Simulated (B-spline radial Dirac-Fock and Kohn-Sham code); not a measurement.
## Photoemission from Hs⁶⁺ at Cr Kα (5414.7 eV), detector at θ = 30°, φ = 0°

System: the Hs⁶⁺ ion in the configuration [Rn] 5f14 6d2 (predicted ground configuration). Method: Dirac-Hartree-Slater photoionisation with a Latter tail; cross sections with all multipoles, angular parameters from the dipole term and its interference with E2. Computed with a radial B-spline solver. Thresholds are orbital energies of the model. For linearly polarised light dσ/dΩ = σ/(4π) [1 + β P₂(cos θ) + (δ + γ cos²θ) sin θ cos φ], with θ from the polarisation vector and φ the angle between the beam and the projection of the electron momentum on the plane normal to the polarisation. The dipole factor is 1 + βP₂ and the non-dipole term is the rest of the bracket. Open shells are filled statistically over j.

```csv
subshell,threshold (eV),σ (kb),β,γ,δ,dipole factor,non-dipole term,dσ/dΩ (kb/sr)
4s,2678.4,5.08,1.25,1.17,-0.001,1.780,+0.438,0.897
4p1/2,2459.6,5.84,1.46,0.75,-0.029,1.914,+0.268,1.01
4p3/2,1855.7,20.0,1.40,0.11,-0.006,1.872,+0.037,3.04
4d3/2,1509.9,23.7,1.25,-0.04,0.043,1.778,+0.005,3.37
4d5/2,1408.1,31.8,1.37,0.06,0.034,1.859,+0.039,4.81
4f5/2,951.8,15.0,1.09,0.69,0.171,1.679,+0.345,2.42
4f7/2,922.1,18.2,1.05,0.74,0.172,1.658,+0.365,2.92
5s,727.8,1.76,1.36,0.84,-0.007,1.852,+0.311,0.303
5p1/2,631.4,1.98,1.64,0.36,-0.034,2.026,+0.117,0.337
5p3/2,462.9,5.71,1.52,0.01,-0.005,1.951,+0.003,0.888
5d3/2,320.8,5.52,1.37,0.05,0.047,1.855,+0.043,0.835
5d5/2,296.3,7.28,1.44,0.17,0.036,1.897,+0.083,1.15
5f5/2,130.6,2.47,1.11,0.76,0.161,1.694,+0.366,0.405
5f7/2,125.8,2.95,1.07,0.81,0.162,1.667,+0.386,0.483
6s,186.5,0.429,1.39,0.76,-0.009,1.866,+0.280,0.0733
6p1/2,152.9,0.435,1.67,0.29,-0.033,2.046,+0.092,0.0741
6p3/2,118.7,1.12,1.55,0.00,-0.004,1.966,-0.002,0.176
6d3/2,78.04,0.156,1.39,0.07,0.048,1.869,+0.051,0.0239
6d5/2,74.58,0.203,1.44,0.20,0.036,1.903,+0.091,0.0322
```
